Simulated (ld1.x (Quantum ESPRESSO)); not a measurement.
## lawrencium (Lr): PAW pseudisation with PBE, fully relativistic reference atom.

ld1.x (Quantum ESPRESSO) 7.5 input, shortened:

```
&input
   title='Lr', zed=103., rel=2, dft='PBE', iswitch=3,
   config='[Rn] 5f14 6d0 7s1.75 7p1.25', rel_dist='average'
 /
 &inputp
   pseudotype=3, lpaw=.true., tm=.true., lloc=-2, rcloc=1.66,
   nlcc=.false.,
   which_augfun='BG', rmatch_augfun=1.10
 /
8
6S  1  0   2.00   0.00  1.26  1.70  0.0
7S  2  0   1.75   0.00  1.26  1.70  0.0
6P  2  1   6.00   0.00  2.04  2.28  0.0
7P  3  1   1.25   0.00  2.04  2.28  0.0
6D  3  2   0.00   0.00  1.86  2.50  0.0
6D  3  2   0.00   0.15  1.86  2.50  0.0
5F  4  3  14.00   0.00  1.32  1.44  0.0
5F  4  3   0.00  -0.75  1.32  1.44  0.0
 &test
   configts(1)='5f14 6s2 6p6 6d0 7s1.75 7p1.25'
 /
```

Open shells are filled in proportion to 2j + 1 (rel_dist='average').

Poles of the logarithmic derivatives, all-electron (AE) and pseudo (PS). s: poles at -5.4, 2.3 (AE) and -5.4, 2.3 (PS) Ry. p1/2: poles at -3.4, 3.6 (AE) and -3.4, 3.9 (PS) Ry. p3/2: poles at -1.8 (AE) and -1.8 (PS) Ry. d3/2: poles at 0.8 (AE) and 0.8 (PS) Ry. d5/2: poles at 1.0 (AE) and 1.0 (PS) Ry. f5/2: poles at -1.1, 4.3 (AE) and -1.1, 4.3 (PS) Ry. f7/2: poles at -0.9, 4.4 (AE) and -0.9, 4.4 (PS) Ry. Test radius 2.71 bohr.

* Configuration tests: test run stopped at test 6 of 7 (negative rho)

The ghost test of this file was not conclusive.

Cost: the run behind this needed 6.7 s of wall time on one thread (processor not recorded).
